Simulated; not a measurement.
Geometry optimisation, RKS B3LYP-D4/def2-SVP.

Input:

```yaml
crystal:
  periodic: [false, false, false]
  atoms:
    - { symbol: O, position_ang: [-0.6028, -1.1891, -1.5884] }
    - { symbol: Si, position_ang: [-0.769, -0.595, -0.0423] }
    - { symbol: O, position_ang: [-0.7931, -1.9208, 0.9336] }
    - { symbol: S, position_ang: [-2.6426, 0.2618, 0.1549] }
    - { symbol: Si, position_ang: [0.932, 0.9408, 0.4751] }
    - { symbol: S, position_ang: [0.136, 2.75055, 1.28974] }
    - { symbol: Cl, position_ang: [2.23375, 0.18937, 1.86431] }
    - { symbol: H, position_ang: [0.1212, -1.7385, -1.784] }
    - { symbol: H, position_ang: [-1.6215, -2.3365, 1.0877] }
    - { symbol: H, position_ang: [-2.6259, 1.0829, -0.8671] }
    - { symbol: H, position_ang: [1.76802, 1.29134, -0.754] }
    - { symbol: H, position_ang: [1.31203, 3.33849, 1.58354] }
basis:
  gaussian: { orbitals: def2-SVP }
hamiltonian:
  xc: b3lyp
  dispersion: d4
relax:
  f_tol: 0.015
  max_steps: 40
```

Launched with:

```bash
$ dft run input.yaml --threads 2 --pin off --max-ram 3072MiB --backend cpu --events-out ev --progress --plain --runs-dir out
```

Problem. Where does it end, and by what steps?

Solution. The run ended unconverged. After 39 steps the energy has fallen by 0.422 eV; Cl7 moved furthest, 1.84 Å.

```
step  energy less start (eV)  largest force component (eV/Å)  accepted
   0                  0.0000                           1.687       yes
   2                 -0.3184                           0.510       yes
   4                 -0.3594                           0.167       yes
   6                 -0.3632                           0.050       yes
   8                 -0.3648                           0.057       yes
  10                 -0.3660                           0.046       yes
  12                 -0.3410                           0.225        no
  14                 -0.3694                           0.060       yes
  16                 -0.3739                           0.144       yes
  18                 -0.3905                           0.228       yes
  20                 -0.3998                           0.186       yes
  22                 -0.4098                           0.155       yes
  24                 -0.4126                           0.085       yes
  26                 -0.4143                           0.045       yes
  28                 -0.4158                           0.116       yes
  30                 -0.4172                           0.054       yes
  32                 -0.4177                           0.126        no
  34                 -0.4190                           0.082       yes
  36                 -0.4202                           0.038       yes
  38                 -0.4178                           0.212        no
  39                 -0.4215                           0.061       yes
```

```xyz
12
Properties=species:S:1:pos:R:3
O -1.068 -0.343 -1.586
Si -0.772 -0.583 0.036
O -0.299 -2.127 0.427
S -2.638 -0.103 0.987
Si 0.973 0.770 0.812
S 0.636 2.695 -0.101
Cl 0.857 0.837 2.900
H -0.304 -0.302 -2.178
H -0.986 -2.807 0.412
H -3.119 0.498 -0.126
H 2.350 0.307 0.481
H 1.817 3.233 0.290
```

Run time: 3.7 min on 2 threads of AMD EPYC 7B13 (Zen 3), on a shared host, peak memory 0.46 GiB.
